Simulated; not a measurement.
`O[SiH2][NH][GeH3]` + `OC1=C[SiH]1Cl` → `O[SiH2][NH][GeH2][OH]` + `Cl[SiH]1C=C1`  (redistribution)

Isolated molecules relaxed with PBE0-D4/def2-TZVP; ΔE leaves out vibrations. CCSD(T)/CBS is the MP2 limit (def2-TZVPP, def2-QZVPP) plus CCSD(T) − MP2 in def2-TZVPP, frozen cores. Functionals use def2-TZVPP. For Ge outer-core shells are correlated without core-valence functions, which leaves a few kJ/mol of doubt a bond. Scalar relativity is left out up to krypton. One conformer a species, not always the lowest.

`O[SiH2][NH][GeH3]`:

Cartesian coordinates in Å:
```
O -1.079 -1.992 -0.277
Si 0.406 -1.348 0.034
N 0.580 0.300 -0.393
Ge -0.248 1.743 0.395
H -1.377 -1.995 -1.187
H 1.465 -2.077 -0.715
H 0.532 -1.520 1.499
H 1.135 0.510 -1.208
H -0.830 1.232 1.720
H 0.789 2.854 0.636
H -1.373 2.294 -0.503
```

`OC1=C[SiH]1Cl`:

```xyz
8

O    -0.737   -1.602    0.934
C    -0.201   -0.569    0.293
C     0.817    0.297    0.457
Si   -0.118    0.625   -1.033
Cl   -1.433    2.191   -1.199
H    -0.258   -1.754    1.759
H     1.590    0.477    1.194
H     0.340    0.335   -2.405
```

`O[SiH2][NH][GeH2][OH]`:

Cartesian coordinates in Å:
```
O 0.879 -0.558 -1.638
Si 0.619 -1.558 -0.366
N -0.143 -0.651 0.893
Ge -0.947 0.957 0.633
O 0.279 1.922 -0.265
H 1.026 0.368 -1.397
H 1.858 -2.145 0.216
H -0.226 -2.655 -0.899
H 0.176 -0.810 1.837
H -1.234 1.609 1.995
H -2.192 0.855 -0.264
H -0.096 2.665 -0.745
```

`Cl[SiH]1C=C1`:

Cartesian coordinates in Å:
```
Cl 2.345 0.106 -1.107
Si 0.334 0.275 -0.758
C -0.533 -0.812 0.366
C -0.339 0.406 0.893
H -0.263 0.889 -1.956
H -0.980 -1.735 0.717
H -0.565 0.871 1.845
```

```json
{"level": "r2SCAN-D4", "ΔE (kJ/mol)": "-86.4"}
{"level": "ωB97X-V", "ΔE (kJ/mol)": "-90.5"}
{"level": "B2PLYP", "ΔE (kJ/mol)": "-92.3"}
{"level": "PBE0", "ΔE (kJ/mol)": "-78.4"}
{"level": "HF/def2-TZVPP", "ΔE (kJ/mol)": "-96.5"}
{"level": "MP2/def2-QZVPP", "ΔE (kJ/mol)": "-103.4"}
{"level": "HF/CBS(def2)", "ΔE (kJ/mol)": "-96.6"}
{"level": "MP2/CBS(def2)", "ΔE (kJ/mol)": "-104.3"}
```

(1) What does CCSD(T)/CBS give? (Estimate.)

Largest T1 diagnostic among the species: 0.012.

Answers

(1) The calculation gave: -100.1 kJ/mol. The listed levels differ from it by 13.7, 9.6, 7.8, 21.7, 3.6, -3.3, 3.5, -4.2 kJ/mol.

The D4 term adds −3.9 kJ/mol with B3LYP and −1.9 kJ/mol with PBE0; it sums over pairs of atoms, weighted by their polarisabilities, and B3LYP, whose exchange is more repulsive, gets the larger term. From PBE to PBE0 (25 % exact exchange), in def2-TZVPP and without D4, ΔE moves by −6.5 kJ/mol.

CCSD(T)/CBS has its own doubt, a few kJ/mol and more with outer-core shells, so smaller differences from it don't rank the levels.

B3LYP here is the variant with VWN-RPA as its local correlation; programs differ in this.

Wall times of runs on species here (7 to 12 atoms): PBE0-D4/def2-TZVPP single point (4 runs), 2.6 to 4.4 s each on 2 to 4 threads, plus one NVIDIA H100 GPU for one of the runs; r2SCAN-D4/def2-TZVPP single point (4 runs), 3.2 to 7.5 s each on 2 to 4 threads, plus one NVIDIA H100 GPU for one of the runs; wB97X-V/def2-TZVPP single point (4 runs), 6.5 to 12 s each on 2 to 4 threads, plus one NVIDIA H100 GPU for one of the runs; PBE0-D4/def2-TZVP relaxation (4 runs), 24 to 45 s each on 2 to 4 threads, plus one NVIDIA H100 GPU for one of the runs; CCSD(T)/def2-TZVPP single point (4 runs), 11 s to 2.9 min each on 2 to 4 threads, plus one NVIDIA H100 GPU for one of the runs; PBE0-D4/def2-TZVP vibrational analysis (2 runs), 92 s to 3.2 min each on 2 threads. They ran on various AMD EPYC and Arm Neoverse processors. The hosts and some GPUs were shared with other jobs. The program was a development build.
